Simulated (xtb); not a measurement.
xtb was given this input:
```
$ xtb mol.xyz --gfn 0 --uhf 1 --json

# file mol.xyz
3

C      0.05077793     0.58558918     0.01134278
O      0.06582174    -0.59411259    -0.01340927
H     -0.83124157     1.23936563     0.03921745
```

Problem. What does this run give for the partial charges in atom order, total energy?

Solution. 
```yaml
partial_charges_in_atom_order: C1 0.21, O2 -0.34, H3 0.14
total_energy: -5.851263 Ha
```
